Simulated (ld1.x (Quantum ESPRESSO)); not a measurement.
# Al: TM pseudisation with LDA (PZ), non-relativistic reference atom.

ld1.x (Quantum ESPRESSO) 7.5 was run on this input:

```
&input
   title='Al', zed=13., rel=0, dft='PZ', iswitch=3,
   config='[Ne] 3s2 3p1',
   nld=2, rlderiv=1.20, eminld=-10.0, emaxld=5.0, deld=0.04
 /
 &inputp
   pseudotype=2, tm=.true., lloc=-2, rcloc=0.95,
   nlcc=.true., rcore=0.60,
   file_pseudopw='Al.UPF', file_wfcaegen='ae.wfc', file_wfcncgen='nc.wfc', file_beta='beta', file_chi='chi'
 /
2
2S  1  0   2.00   0.00  0.95  0.95  0.0
2P  2  1   6.00   0.00  1.10  1.10  0.0
 &test
   configts(1)='2s2 2p6 3s2 3p1'
 /
```

Command:

```bash
ld1.x < Al.in > Al.out
```

The program printed (shortened: banner, matrices, multipoles, cross overlaps and the repeated all-electron block are left out):

```
Program LD1 v.7.5
     --------------------------- All-electron run ----------------------------

     Al

     atomic number is 13.00
     dft =PZ   lsd =0 sic =0 latt =0  beta=0.20 tr2=1.0E-14
     Exchange-correlation= PZ
                           (   1   1   0   0   0   0   0)
     mesh =1135 r(mesh) = 100.48924 a.u. xmin = -7.00 dx = 0.01250
     1 Ry =  13.60569312 eV

     n l     nl                  e(Ry)          e(Ha)          e(eV)
     1 0     1S 1( 2.00)      -110.3120       -55.1560     -1500.8717
     2 0     2S 1( 2.00)        -7.8681        -3.9341      -107.0516
     2 1     2P 1( 6.00)        -5.1266        -2.5633       -69.7510
     3 0     3S 1( 2.00)        -0.5742        -0.2871        -7.8122
     3 1     3P 1( 1.00)        -0.2055        -0.1028        -2.7965

     final scf error:  5.8E-15 reached in  21 iterations

     Etot =    -482.618011 Ry,    -241.309006 Ha,   -6566.352557 eV

     Ekin =     481.327863 Ry,     240.663932 Ha,    6548.799196 eV
     Encl =   -1154.410176 Ry,    -577.205088 Ha,  -15706.550588 eV
     Eh   =     225.339071 Ry,     112.669535 Ha,    3065.894246 eV
     Exc  =     -34.874769 Ry,     -17.437385 Ha,    -474.495411 eV

     normalization and overlap integrals

     s(1S/1S) =  1.000000  <r> =   0.1210  <r2> =    0.0197  r(max) =   0.0789
     s(2S/2S) =  1.000000  <r> =   0.6310  <r2> =    0.4777  r(max) =   0.5016
     s(2P/2P) =  1.000000  <r> =   0.6051  <r2> =    0.4661  r(max) =   0.4264
     s(3S/3S) =  1.000000  <r> =   2.5388  <r2> =    7.5466  r(max) =   2.0597
     s(3P/3P) =  1.000000  <r> =   3.4362  <r2> =   14.2348  r(max) =   2.6447

     ------------------------ End of All-electron run ------------------------

     --------------------- Generating NC pseudopotential ---------------------

      Generating local potential from pseudized AE potential:
      Matching radius rcloc =   0.9500
      Enforcing V''(0)=0 (lloc=-2)

      Local pseudo, rcloc= 0.961 Estimated cut-off energy=    32.89 Ry

      Computing core charge for nlcc:

       r > 0.61 : true rho core
       r < 0.61 : rho core = a sin(br)/r    a=   0.43  b=   4.50

      Integrated core pseudo-charge :   2.99

      Wfc   2S  rcut= 0.961  Using Troullier-Martins method

      Wfc   2P  rcut= 1.089  Using Troullier-Martins method

     ------------------- End of pseudopotential generation -------------------

     Computing logarithmic derivative in   1.19581

       Warning: n=2, l=1 expected 0 nodes, found 1
       Setting wfc to zero for this iteration
       (This warning will only be printed once per wavefunction)

     Computing logarithmic derivative in   1.19581
     Computing the partial wave expansion
     R is outside the sphere for l=    0 j= 0.00
     R is outside the sphere for l=    1 j= 0.00

     ---------------------- Testing the pseudopotential ----------------------

     Al

     atomic number is 13.00   valence charge is 11.00
     dft =PZ   lsd =0 sic =0 latt =0  beta=0.20 tr2=1.0E-14
     mesh =1135 r(mesh) = 100.48924 xmin = -7.00 dx = 0.01250

     n l     nl             e AE (Ry)        e PS (Ry)    De AE-PS (Ry)
     1 0     2S   1( 2.00)       -7.86814       -7.86814        0.00000
     2 1     2P   1( 6.00)       -5.12660       -5.12660        0.00000
     2 0     3S   1( 2.00)       -0.57419       -0.57859        0.00440
     3 1     3P   1( 1.00)       -0.20554       -0.19758       -0.00796  !

     eps = 4.7E-15  iter = 15

     Etot =    -482.618011 Ry,    -241.309006 Ha,   -6566.352557 eV
     Etotps =  -160.147626 Ry,     -80.073813 Ha,   -2178.919453 eV

     Ekin =     105.411897 Ry,      52.705948 Ha,    1434.201918 eV
     Encl =    -287.958484 Ry,    -143.979242 Ha,   -3917.874760 eV
     Ehrt =     116.653158 Ry,      58.326579 Ha,    1587.147071 eV
     Ecxc =     -20.560866 Ry,     -10.280433 Ha,    -279.744836 eV
     (Ecc =      -1.180285 Ry,      -0.590143 Ha,     -16.058600 eV)
     Epseu=     -73.693331 Ry,     -36.846665 Ha,   -1002.648847 eV

     ---------------------- End of pseudopotential test ----------------------
```

ld1.x takes every shell without a wave as core, so the model core holds the 3p, 3s electrons as well and exchange and correlation see them twice. This cancels in the reference configuration, but the file is broken for other ones, and its errors say nothing about a proper core correction.

Generation and configuration tests took about 2.6 s on one core of a shared server CPU.

Transferability test of the new file with ld1.x, input:

```
&input
   title='Al', zed=13., rel=0, dft='PZ', iswitch=2,
   config='[Ne] 3s2 3p1'
 /
 &test
   file_pseudo='Al.UPF', nconf=10,
   configts(1)='2s2 2p6 3s2 3p1',
   configts(2)='2s2 2p6 3s2 3p0',
   configts(3)='2s2 2p6 3s1 3p0',
   configts(4)='2s2 2p6 3s0 3p0',
   configts(5)='2s2 2p6 3s2 3p1.3',
   configts(6)='2s2 2p6 3s1 3p1',
   configts(7)='2s2 2p5 3s2 3p1',
   configts(8)='2s2 2p6 3s1 3p2',
   configts(9)='2s2 2p6 3s2 3p1', lsdts(9)=1,
   configts(10)='2s2 2p6 3s1 3p0', lsdts(10)=1
 /
```

```bash
ld1.x < Al.test.in > Al.test.out
```

Pseudopotential blocks of its output, shortened (energy terms left out; the distinct warnings before each block abridged to one line each):

```
     Warning: n=2, l=1 expected 0 nodes, found 1
     ---------------------- Testing the pseudopotential ----------------------

     n l     nl             e AE (Ry)        e PS (Ry)    De AE-PS (Ry)
     1 0     2S   1( 2.00)       -7.86814       -7.86814        0.00000
     2 1     2P   1( 6.00)       -5.12660       -5.12660        0.00000
     2 0     3S   1( 2.00)       -0.57419       -0.57859        0.00440
     3 1     3P   1( 1.00)       -0.20554       -0.19758       -0.00796  !

     eps = 4.5E-15  iter = 15

     Etot =    -482.618011 Ry,    -241.309006 Ha,   -6566.352557 eV
     Etotps =  -160.147626 Ry,     -80.073813 Ha,   -2178.919453 eV

     ---------------------- End of pseudopotential test ----------------------

          ---------------------- Testing the pseudopotential ----------------------

     n l     nl             e AE (Ry)        e PS (Ry)    De AE-PS (Ry)
     1 0     2S   1( 2.00)       -8.48328       -8.47953       -0.00374
     2 1     2P   1( 6.00)       -5.74257       -5.73780       -0.00477
     2 0     3S   1( 2.00)       -1.09490       -1.11469        0.01979  !
     3 1     3P   1( 0.00)       -0.67385       -0.68307        0.00922  !

     eps = 9.7E-15  iter = 14

     Etot =    -482.187564 Ry,    -241.093782 Ha,   -6560.496029 eV
     Etotps =  -159.717483 Ry,     -79.858742 Ha,   -2173.067064 eV
     dEtot_ae =       0.430447 Ry
     dEtot_ps =       0.430143 Ry,   Delta E=       0.000304 Ry

     ---------------------- End of pseudopotential test ----------------------

          ---------------------- Testing the pseudopotential ----------------------

     n l     nl             e AE (Ry)        e PS (Ry)    De AE-PS (Ry)
     1 0     2S   1( 2.00)       -9.38433       -9.38764        0.00331
     2 1     2P   1( 6.00)       -6.64358       -6.64462        0.00103
     2 0     3S   1( 1.00)       -1.75601       -1.81427        0.05826  !
     3 1     3P   1( 0.00)       -1.27866       -1.32002        0.04136  !

     eps = 3.6E-16  iter = 14

     Etot =    -480.765908 Ry,    -240.382954 Ha,   -6541.153407 eV
     Etotps =  -158.259172 Ry,     -79.129586 Ha,   -2153.225722 eV
     dEtot_ae =       1.852103 Ry
     dEtot_ps =       1.888454 Ry,   Delta E=      -0.036351 Ry

     ---------------------- End of pseudopotential test ----------------------

          ---------------------- Testing the pseudopotential ----------------------

     n l     nl             e AE (Ry)        e PS (Ry)    De AE-PS (Ry)
     1 0     2S   1( 2.00)      -10.40071      -10.41422        0.01350  !
     2 1     2P   1( 6.00)       -7.65928       -7.66936        0.01008  !
     2 0     3S   1( 0.00)       -2.36037       -2.57830        0.21793  !
     3 1     3P   1( 0.00)       -1.82347       -2.02843        0.20496  !

     eps = 9.4E-15  iter =  9

     Etot =    -478.679917 Ry,    -239.339959 Ha,   -6512.772061 eV
     Etotps =  -156.067415 Ry,     -78.033707 Ha,   -2123.405350 eV
     dEtot_ae =       3.938094 Ry
     dEtot_ps =       4.080211 Ry,   Delta E=      -0.142117 Ry

     ---------------------- End of pseudopotential test ----------------------

          ---------------------- Testing the pseudopotential ----------------------

     n l     nl             e AE (Ry)        e PS (Ry)    De AE-PS (Ry)
     1 0     2S   1( 2.00)       -7.72658       -7.72626       -0.00033
     2 1     2P   1( 6.00)       -4.98493       -4.98472       -0.00021
     2 0     3S   1( 2.00)       -0.44527       -0.44721        0.00194
     3 1     3P   1( 1.30)       -0.09101       -0.08022       -0.01079  !

     eps = 1.4E-16  iter = 14

     Etot =    -482.662100 Ry,    -241.331050 Ha,   -6566.952418 eV
     Etotps =  -160.188861 Ry,     -80.094431 Ha,   -2179.480485 eV
     dEtot_ae =      -0.044089 Ry
     dEtot_ps =      -0.041235 Ry,   Delta E=      -0.002854 Ry

     ---------------------- End of pseudopotential test ----------------------

          ---------------------- Testing the pseudopotential ----------------------

     n l     nl             e AE (Ry)        e PS (Ry)    De AE-PS (Ry)
     1 0     2S   1( 2.00)       -8.60666       -8.61956        0.01289  !
     2 1     2P   1( 6.00)       -5.86466       -5.87715        0.01248  !
     2 0     3S   1( 1.00)       -1.15298       -1.17887        0.02589  !
     3 1     3P   1( 1.00)       -0.72417       -0.73217        0.00800  !

     eps = 8.8E-15  iter = 12

     Etot =    -481.762717 Ry,    -240.881358 Ha,   -6554.715681 eV
     Etotps =  -159.278215 Ry,     -79.639107 Ha,   -2167.090510 eV
     dEtot_ae =       0.855295 Ry
     dEtot_ps =       0.869411 Ry,   Delta E=      -0.014117 Ry

     ---------------------- End of pseudopotential test ----------------------

          ---------------------- Testing the pseudopotential ----------------------

     n l     nl             e AE (Ry)        e PS (Ry)    De AE-PS (Ry)
     1 0     2S   1( 2.00)       -9.79981       -9.83036        0.03055  !
     2 1     2P   1( 5.00)       -7.11788       -7.08666       -0.03123  !
     2 0     3S   1( 2.00)       -1.34056       -1.35583        0.01527  !
     3 1     3P   1( 1.00)       -0.85514       -0.83471       -0.02043  !

     eps = 5.8E-15  iter = 18

     Etot =    -476.523414 Ry,    -238.261707 Ha,   -6483.431342 eV
     Etotps =  -154.064093 Ry,     -77.032047 Ha,   -2096.148774 eV
     dEtot_ae =       6.094597 Ry
     dEtot_ps =       6.083533 Ry,   Delta E=       0.011064 Ry

     ---------------------- End of pseudopotential test ----------------------

          ---------------------- Testing the pseudopotential ----------------------

     n l     nl             e AE (Ry)        e PS (Ry)    De AE-PS (Ry)
     1 0     2S   1( 2.00)       -7.99793       -8.00987        0.01194  !
     2 1     2P   1( 6.00)       -5.25533       -5.26771        0.01238  !
     2 0     3S   1( 1.00)       -0.63480       -0.64412        0.00932  !
     3 1     3P   1( 2.00)       -0.25092       -0.24230       -0.00862  !

     eps = 7.6E-15  iter = 13

     Etot =    -482.241535 Ry,    -241.120767 Ha,   -6561.230331 eV
     Etotps =  -159.755924 Ry,     -79.877962 Ha,   -2173.590076 eV
     dEtot_ae =       0.376477 Ry
     dEtot_ps =       0.391702 Ry,   Delta E=      -0.015225 Ry

     ---------------------- End of pseudopotential test ----------------------

          ---------------------- Testing the pseudopotential ----------------------

     n l     nl             e AE (Ry)        e PS (Ry)    De AE-PS (Ry)
     1 0     2S   1( 1.00)       -7.86519       -7.86719        0.00200
     2 1     2P   1( 3.00)       -5.12429       -5.12586        0.00157
     2 0     3S   1( 1.00)       -0.59118       -0.59043       -0.00076
     3 1     3P   1( 1.00)       -0.22116       -0.20869       -0.01247  !
     1 0     2S   2( 1.00)       -7.86038       -7.86264        0.00226
     2 1     2P   2( 3.00)       -5.11814       -5.12089        0.00275
     2 0     3S   2( 1.00)       -0.54707       -0.56114        0.01407  !
     3 1     3P   2( 0.00)       -0.18067       -0.18172        0.00104

     eps = 6.5E-15  iter = 17

     Etot =    -482.627988 Ry,    -241.313994 Ha,   -6566.488304 eV
     Etotps =  -160.154350 Ry,     -80.077175 Ha,   -2179.010940 eV
     dEtot_ae =      -0.009977 Ry
     dEtot_ps =      -0.006724 Ry,   Delta E=      -0.003253 Ry

     ---------------------- End of pseudopotential test ----------------------

          ---------------------- Testing the pseudopotential ----------------------

     n l     nl             e AE (Ry)        e PS (Ry)    De AE-PS (Ry)
     1 0     2S   1( 1.00)       -9.38608       -9.39125        0.00517  !
     2 1     2P   1( 3.00)       -6.64575       -6.64820        0.00245
     2 0     3S   1( 1.00)       -1.80309       -1.84204        0.03895  !
     3 1     3P   1( 0.00)       -1.32057       -1.34335        0.02278  !
     1 0     2S   2( 1.00)       -9.37108       -9.37573        0.00465
     2 1     2P   2( 3.00)       -6.62939       -6.63273        0.00333
     2 0     3S   2( 0.00)       -1.65069       -1.77832        0.12763  !
     3 1     3P   2( 0.00)       -1.17885       -1.29020        0.11134  !

     eps = 7.3E-15  iter = 13

     Etot =    -480.797269 Ry,    -240.398634 Ha,   -6541.580090 eV
     Etotps =  -158.275006 Ry,     -79.137503 Ha,   -2153.441157 eV
     dEtot_ae =       1.820743 Ry
     dEtot_ps =       1.872620 Ry,   Delta E=      -0.051877 Ry

     ---------------------- End of pseudopotential test ----------------------
```
